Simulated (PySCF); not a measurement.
# How methods differ on the ionisation energy of Hs⁹⁵⁺

Hs⁹⁵⁺ [Ne] 3s2 3p1 (2P) → Hs⁹⁶⁺ [Ne] 3s2 (1S), as a difference of total energies. Computed with PySCF 2.14 in an even-tempered Gaussian basis (16 s from 40 bohr⁻², ratio 2.5; 10 p from 52 bohr⁻², ratio 2.5; 4 d from 190 bohr⁻², ratio 2.7; 4 f from 290 bohr⁻², ratio 2.7), with the non-relativistic Hamiltonian (point nucleus). Correlated levels: outer shells: 1s2 frozen; virtual orbitals above 40 to 60 times the deepest correlated orbital energy dropped. The calculations carry no spin-orbit coupling.

```csv
method,ionisation energy (eV)
UHF,14618.8
LDA,14621.3
PBE,14624.1
PBE0,14623.1
r2SCAN,14621.7
PW91,14625.6
revPBE,14623.8
MP2 (outer shells),14618.1
SCS-MP2 (outer shells),14617.7
```

A first-order spin-orbit estimate (lowest level to lowest level, LS coupling) adds 657.1 eV.

The gap to the reference is mostly relativistic.

First order in ζ underestimates the shift of j = l − 1/2 levels at high Z.

For comparison: 17700 ± 400 eV (theoretical estimate listed by NIST; NIST Atomic Spectra Database, ionization energies).
